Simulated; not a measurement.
Input (B3LYP-D3(BJ)/def2-TZVP):

Input:
```yaml
crystal:
  periodic: [false, false, false]
  atoms:
    - {symbol: C, position_ang: [1.36563679, -0.48075462, 0.00697094]}
    - {symbol: C, position_ang: [0.34920949, 0.62843956, 0.16811346]}
    - {symbol: F, position_ang: [0.71559540, 1.72068058, -0.57423146]}
    - {symbol: F, position_ang: [0.34914891, 1.08168813, 1.45405230]}
    - {symbol: C, position_ang: [-1.07771802, 0.24499620, -0.24120055]}
    - {symbol: O, position_ang: [-1.37221606, -1.02535858, 0.27795056]}
    - {symbol: H, position_ang: [1.03570163, -1.33891453, 0.58433405]}
    - {symbol: H, position_ang: [2.33202026, -0.13766172, 0.36774174]}
    - {symbol: H, position_ang: [1.44073996, -0.75042842, -1.04206517]}
    - {symbol: H, position_ang: [-1.75873133, 1.01398159, 0.14597438]}
    - {symbol: H, position_ang: [-1.12000391, 0.25171548, -1.34001562]}
    - {symbol: H, position_ang: [-2.30452439, -1.21615389, 0.13325997]}
basis:
  gaussian:
    orbitals: def2-TZVP
hamiltonian:
  xc: b3lyp
  dispersion: d3bj
relax: {f_tol: 0.002, max_steps: 150}
```

Output:

```
Functional definition: B3LYP
integrals: 0.14 GiB planned
1267 factors; their error is unknown
mean field: 1.33 GiB planned
mean field evaluation 1: about -10685.3000 eV, gradient 7.0e1 eV
mean field evaluation 2: about -10679.1906 eV, gradient 9.0e1 eV
mean field evaluation 4: about -10694.4055 eV, gradient 3.8e0 eV
mean field evaluation 8: about -10694.4304 eV, gradient 6.4e-2 eV
mean field evaluation 16: about -10694.4251 eV, gradient 6.0e-4 eV
mean field -10694.42506705 eV, -393.0128722726 hartree, gradient 4.2e-5 eV, S^2 0.000000; 0 other end points of the search recorded, 0 dependent functions left out
the calculation of the forces begins
reference -10694.42530666 eV, -393.0128810781 hartree; 25, 25 occupied and 197, 197 virtual orbitals, 1267 factors
relax step   1: F+E_penalty+E_count = -10694.77174771 eV  Δ(F+E_penalty+E_count) = +0.000e0 eV  max|allowed force component| = 5.176e-1 eV/Å  Δτ_max = 0.0000 Å  (30 SCF iters, accepted)
these checks for a lower state are left out or cut short: starts, cluster_reference, orbital_swaps, neighbouring_geometries, increment
integrals: 0.14 GiB planned
1267 factors; their error is unknown
mean field: 1.33 GiB planned
mean field -10694.44570617 eV, -393.0136307461 hartree, gradient 1.8e-5 eV, S^2 0.000000; 0 other end points of the search recorded, 0 dependent functions left out
the calculation of the forces begins
reference -10694.44594624 eV, -393.0136395684 hartree; 25, 25 occupied and 197, 197 virtual orbitals, 1267 factors
relax step   2: F+E_penalty+E_count = -10694.79184371 eV  Δ(F+E_penalty+E_count) = -2.010e-2 eV  max|allowed force component| = 2.637e-1 eV/Å  Δτ_max = 0.0424 Å  (31 SCF iters, accepted)
these checks for a lower state are left out or cut short: starts, cluster_reference, orbital_swaps, neighbouring_geometries, increment
integrals: 0.14 GiB planned
1267 factors; their error is unknown
mean field: 1.33 GiB planned
mean field evaluation 32: about -10694.4550 eV, gradient 9.2e-3 eV
mean field -10694.45498547 eV, -393.0139717540 hartree, gradient 1.8e-5 eV, S^2 0.000000; 0 other end points of the search recorded, 0 dependent functions left out
the calculation of the forces begins
reference -10694.45522569 eV, -393.0139805819 hartree; 25, 25 occupied and 197, 197 virtual orbitals, 1267 factors
relax step   3: F+E_penalty+E_count = -10694.80078157 eV  Δ(F+E_penalty+E_count) = -8.938e-3 eV  max|allowed force component| = 6.170e-2 eV/Å  Δτ_max = 0.0613 Å  (31 SCF iters, accepted)
these checks for a lower state are left out or cut short: starts, cluster_reference, orbital_swaps, neighbouring_geometries, increment
integrals: 0.14 GiB planned
1267 factors; their error is unknown
mean field: 1.33 GiB planned
mean field -10694.45624841 eV, -393.0140181663 hartree, gradient 1.8e-5 eV, S^2 0.000000; 0 other end points of the search recorded, 0 dependent functions left out
the calculation of the forces begins
reference -10694.45648866 eV, -393.0140269952 hartree; 25, 25 occupied and 197, 197 virtual orbitals, 1267 factors
relax step   4: F+E_penalty+E_count = -10694.80209249 eV  Δ(F+E_penalty+E_count) = -1.311e-3 eV  max|allowed force component| = 5.252e-2 eV/Å  Δτ_max = 0.0258 Å  (32 SCF iters, accepted)
these checks for a lower state are left out or cut short: starts, cluster_reference, orbital_swaps, neighbouring_geometries, increment
integrals: 0.14 GiB planned
1267 factors; their error is unknown
mean field: 1.33 GiB planned
mean field -10694.45662135 eV, -393.0140318717 hartree, gradient 1.8e-5 eV, S^2 0.000000; 0 other end points of the search recorded, 0 dependent functions left out
the calculation of the forces begins
reference -10694.45686151 eV, -393.0140406972 hartree; 25, 25 occupied and 197, 197 virtual orbitals, 1267 factors
relax step   5: F+E_penalty+E_count = -10694.80256561 eV  Δ(F+E_penalty+E_count) = -4.731e-4 eV  max|allowed force component| = 2.242e-2 eV/Å  Δτ_max = 0.0277 Å  (30 SCF iters, accepted)
these checks for a lower state are left out or cut short: starts, cluster_reference, orbital_swaps, neighbouring_geometries, increment
integrals: 0.14 GiB planned
1267 factors; their error is unknown
mean field: 1.33 GiB planned
mean field -10694.45674720 eV, -393.0140364965 hartree, gradient 1.8e-5 eV, S^2 0.000000; 0 other end points of the search recorded, 0 dependent functions left out
the calculation of the forces begins
reference -10694.45698740 eV, -393.0140453238 hartree; 25, 25 occupied and 197, 197 virtual orbitals, 1267 factors
relax step   6: F+E_penalty+E_count = -10694.80268815 eV  Δ(F+E_penalty+E_count) = -1.225e-4 eV  max|allowed force component| = 8.460e-3 eV/Å  Δτ_max = 0.0062 Å  (32 SCF iters, accepted)
these checks for a lower state are left out or cut short: starts, cluster_reference, orbital_swaps, neighbouring_geometries, increment
integrals: 0.14 GiB planned
1267 factors; their error is unknown
mean field: 1.33 GiB planned
mean field -10694.45687811 eV, -393.0140413075 hartree, gradient 1.8e-5 eV, S^2 0.000000; 0 other end points of the search recorded, 0 dependent functions left out
the calculation of the forces begins
reference -10694.45711817 eV, -393.0140501294 hartree; 25, 25 occupied and 197, 197 virtual orbitals, 1267 factors
relax step   7: F+E_penalty+E_count = -10694.80277886 eV  Δ(F+E_penalty+E_count) = -9.070e-5 eV  max|allowed force component| = 5.352e-2 eV/Å  Δτ_max = 0.0182 Å  (31 SCF iters, accepted)
these checks for a lower state are left out or cut short: starts, cluster_reference, orbital_swaps, neighbouring_geometries, increment
integrals: 0.14 GiB planned
1267 factors; their error is unknown
mean field: 1.33 GiB planned
mean field evaluation 64: about -10694.4623 eV, gradient 1.2e-2 eV
mean field -10694.45692148 eV, -393.0140429012 hartree, gradient 1.8e-5 eV, S^2 0.000000; 0 other end points of the search recorded, 0 dependent functions left out
the calculation of the forces begins
reference -10694.45716139 eV, -393.0140517175 hartree; 25, 25 occupied and 197, 197 virtual orbitals, 1267 factors
relax step   8: F+E_penalty+E_count = -10694.80284556 eV  Δ(F+E_penalty+E_count) = -6.670e-5 eV  max|allowed force component| = 5.138e-2 eV/Å  Δτ_max = 0.0336 Å  (30 SCF iters, accepted)
these checks for a lower state are left out or cut short: starts, cluster_reference, orbital_swaps, neighbouring_geometries, increment
integrals: 0.14 GiB planned
1267 factors; their error is unknown
mean field: 1.33 GiB planned
mean field -10694.45694174 eV, -393.0140436457 hartree, gradient 1.8e-5 eV, S^2 0.000000; 0 other end points of the search recorded, 0 dependent functions left out
the calculation of the forces begins
reference -10694.45718167 eV, -393.0140524629 hartree; 25, 25 occupied and 197, 197 virtual orbitals, 1267 factors
relax step   9: F+E_penalty+E_count = -10694.80287966 eV  Δ(F+E_penalty+E_count) = -3.410e-5 eV  max|allowed force component| = 8.480e-3 eV/Å  Δτ_max = 0.0090 Å  (32 SCF iters, accepted)
these checks for a lower state are left out or cut short: starts, cluster_reference, orbital_swaps, neighbouring_geometries, increment
integrals: 0.14 GiB planned
1267 factors; their error is unknown
mean field: 1.33 GiB planned
mean field -10694.45694415 eV, -393.0140437343 hartree, gradient 1.8e-5 eV, S^2 0.000000; 0 other end points of the search recorded, 0 dependent functions left out
the calculation of the forces begins
reference -10694.45718403 eV, -393.0140525498 hartree; 25, 25 occupied and 197, 197 virtual orbitals, 1267 factors
relax step  10: F+E_penalty+E_count = -10694.80288686 eV  Δ(F+E_penalty+E_count) = -7.203e-6 eV  max|allowed force component| = 4.404e-3 eV/Å  Δτ_max = 0.0048 Å  (32 SCF iters, accepted)
these checks for a lower state are left out or cut short: starts, cluster_reference, orbital_swaps, neighbouring_geometries, increment
integrals: 0.14 GiB planned
1267 factors; their error is unknown
mean field: 1.33 GiB planned
mean field -10694.45694273 eV, -393.0140436819 hartree, gradient 1.8e-5 eV, S^2 0.000000; 0 other end points of the search recorded, 0 dependent functions left out
the calculation of the forces begins
reference -10694.45718255 eV, -393.0140524953 hartree; 25, 25 occupied and 197, 197 virtual orbitals, 1267 factors
relax step  11: F+E_penalty+E_count = -10694.80289216 eV  Δ(F+E_penalty+E_count) = -5.300e-6 eV  max|allowed force component| = 1.319e-3 eV/Å  Δτ_max = 0.0069 Å  (31 SCF iters, accepted)
these checks for a lower state are left out or cut short: starts, cluster_reference, orbital_swaps, neighbouring_geometries, increment
integrals: 0.14 GiB planned
1267 factors; their error is unknown
mean field: 1.33 GiB planned
mean field evaluation 96: about -10694.4569 eV, gradient 1.8e-5 eV
mean field -10694.45694542 eV, -393.0140437809 hartree, gradient 1.8e-5 eV, S^2 0.000000; 0 other end points of the search recorded, 0 dependent functions left out
the calculation of the forces begins
reference -10694.45718520 eV, -393.0140525926 hartree; 25, 25 occupied and 197, 197 virtual orbitals, 1267 factors
relax step  12: F+E_penalty+E_count = -10694.80289318 eV  Δ(F+E_penalty+E_count) = -1.016e-6 eV  max|allowed force component| = 1.712e-3 eV/Å  Δτ_max = 0.0052 Å  (32 SCF iters, accepted)
integrals: 0.14 GiB planned
1267 factors; their error is unknown
mean field: 1.33 GiB planned
mean field -10694.45694542 eV, -393.0140437809 hartree, gradient 1.8e-5 eV, S^2 0.000000; 1 other end points of the search recorded, 0 dependent functions left out
the calculation of the forces begins
reference -10694.45718520 eV, -393.0140525926 hartree; 25, 25 occupied and 197, 197 virtual orbitals, 1267 factors
Total energy: -10694.80313296 eV, -393.0267659382 hartree
Atom 0 at     1.388973    -0.462119    -0.013777 Å, force     0.000360     0.000312    -0.000231 eV/Å
Atom 1 at     0.333768     0.592976     0.179788 Å, force     0.000195    -0.001037     0.000715 eV/Å
Atom 2 at     0.685285     1.736369    -0.509881 Å, force    -0.000737    -0.000740     0.000179 eV/Å
Atom 3 at     0.289486     0.952613     1.505768 Å, force    -0.000166    -0.000004    -0.000473 eV/Å
Atom 4 at    -1.068530     0.227782    -0.278376 Å, force    -0.000720     0.001607    -0.000708 eV/Å
Atom 5 at    -1.431497    -1.002802     0.321801 Å, force    -0.000885    -0.000333     0.000219 eV/Å
Atom 6 at     1.112331    -1.358404     0.537213 Å, force    -0.000101     0.000090     0.000058 eV/Å
Atom 7 at     2.341861    -0.083019     0.352887 Å, force     0.000000    -0.000130    -0.000036 eV/Å
Atom 8 at     1.479779    -0.706456    -1.071632 Å, force     0.000111    -0.000068     0.000031 eV/Å
Atom 9 at    -1.731568     1.045498     0.018434 Å, force    -0.000074     0.000171     0.000014 eV/Å
Atom 10 at    -1.059296     0.157511    -1.371625 Å, force     0.000303    -0.000042     0.000109 eV/Å
Atom 11 at    -2.385735    -1.107719     0.270284 Å, force     0.001712     0.000174     0.000122 eV/Å
Dipole moment:    -0.329343    -0.265576    -0.291465 e Å
```
